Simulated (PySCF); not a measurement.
## First hyperpolarisability: `C#CC=C=C=CCl`, C₆H₃Cl

Geometry:
| atom | x (Å) | y (Å) | z (Å) |
| --- | --- | --- | --- |
| C1 | 2.667 | 1.744 | -0.083 |
| C2 | 1.958 | 0.768 | 0.058 |
| C3 | 1.158 | -0.388 | 0.231 |
| C4 | -0.161 | -0.418 | 0.049 |
| C5 | -1.416 | -0.466 | -0.119 |
| C6 | -2.724 | -0.487 | -0.301 |
| Cl7 | -3.681 | -1.902 | -0.082 |
| H8 | 3.290 | 2.610 | -0.208 |
| H9 | 1.663 | -1.315 | 0.535 |
| H10 | -3.294 | 0.396 | -0.604 |

Level of theory: quadratic response PBE0/def2-SVPD first hyperpolarisability, Taylor convention, gas phase (PySCF). Geometry: PBE0-D3(BJ)/def2-SVP.

**Question.** What is the first hyperpolarisability, and how does it disperse?

**Answer.** In 10⁻³⁰ esu, Taylor convention; the vector part is βᵢ = ⅓ Σⱼ (βᵢⱼⱼ + βⱼᵢⱼ + βⱼⱼᵢ); β∥ is 3/5 of the vector part along the dipole, the dipole points from − to +:
| process | λ (nm) | β vector norm | β∥ | β HRS | depolarisation ratio |
| --- | --- | --- | --- | --- | --- |
| static β(0;0,0) | ∞ | 1.41 | -0.81 | 0.59 | 4.72 |
| second harmonic β(−2ω;ω,ω) | 1064 | 1.80 | -1.04 | 0.75 | 4.72 |
| Pockels β(−ω;ω,0) | 1064 | 1.52 | -0.88 | – | – |
| second harmonic β(−2ω;ω,ω) | 800 | 2.28 | -1.31 | 0.96 | 4.32 |
| Pockels β(−ω;ω,0) | 800 | 1.62 | -0.93 | – | – |

**Question.** Which lowest excitations, dipole and polarisabilities go with it?

**Answer.** S1 4.18 eV (f = 0.000); S2 4.23 eV (f = 0.731); S3 4.51 eV (f = 0.000); dipole 1.11 D; isotropic α 111.9 au static, 115.4 au at 1064 nm, 118.4 au at 800 nm, 129.5 au at 532 nm, 155.4 au at 400 nm.

The PySCF run behind this (10 atoms in its input) needed 17 s of wall time on one thread of Arm Neoverse V1, with a peak memory of 0.62 GiB. The host was shared, so the time is rough.
